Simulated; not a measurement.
`B[SiH2]F` and `B[SiH](F)S` differ in one atom or group.

PBE0-D4/def2-TZVP geometries, multiplicity 1. Each molecule was computed in one conformer, which needn't be the lowest. `B[SiH](F)S` holds a close contact that its SMILES doesn't draw: S···B 2.08 Å.

| property | `B[SiH2]F` |
| --- | --- |
| LUMO energy (ωB97M-V/def2-TZVPP) / eV | -0.71 |
| LUMO energy (B3LYP/def2-TZVPP) / eV | -2.91 |
| size of the dipole moment (B3LYP/def2-TZVPP) / D | 1.42 |
| HOMO energy (ωB97M-V/def2-TZVPP) / eV | -10.71 |
| zero-point energy (PBE0-D4/def2-TZVP) / kJ/mol | 102.8 |
| ideal-gas entropy at 298 K and 1 bar (rigid rotor, harmonic PBE0-D4/def2-TZVP) / J/(mol·K) | 289 |

Question: What does the change do to each property? (Best estimate.)

Answer: Computed: 
```tsv
property	`B[SiH](F)S`	shift
LUMO energy (ωB97M-V/def2-TZVPP) / eV	1.12	1.83
LUMO energy (B3LYP/def2-TZVPP) / eV	-0.87	2.04
size of the dipole moment (B3LYP/def2-TZVPP) / D	1.00	-0.42
HOMO energy (ωB97M-V/def2-TZVPP) / eV	-9.56	1.15
zero-point energy (PBE0-D4/def2-TZVP) / kJ/mol	112.8	10.0
ideal-gas entropy at 298 K and 1 bar (rigid rotor, harmonic PBE0-D4/def2-TZVP) / J/(mol·K)	316	27
```

With PBE0 the HOMO rises by 1.03 eV and the LUMO rises by 2.06 eV, so the gap widens by about 1.03 eV. PBE moves the HOMO by 0.84 eV and ωB97M-V by 1.15 eV. The zero-point energy changes by 10.0 kJ/mol with +3 modes. Dipoles are sizes alone; their direction can turn.

B3LYP here is the variant with VWN-RPA as its local correlation; programs differ in this.

Wall times of runs on species here (7 to 8 atoms): PBE0-D4/def2-TZVPP single point (2 runs), 1.1 to 2.7 s each; B97M-V/def2-TZVPP single point (2 runs), 3.2 to 8 s each; wB97M-V/def2-TZVPP single point (2 runs), 3.9 to 9.5 s each; PBE0-D4/def2-TZVP relaxation (2 runs), 6.5 to 24 s each; PBE0-D4/def2-TZVP vibrational analysis (2 runs), 31 to 91 s each. They ran on 2 threads of AMD EPYC 7B13 or Intel Xeon Platinum 8488C. The hosts were shared, and the program was a development build.
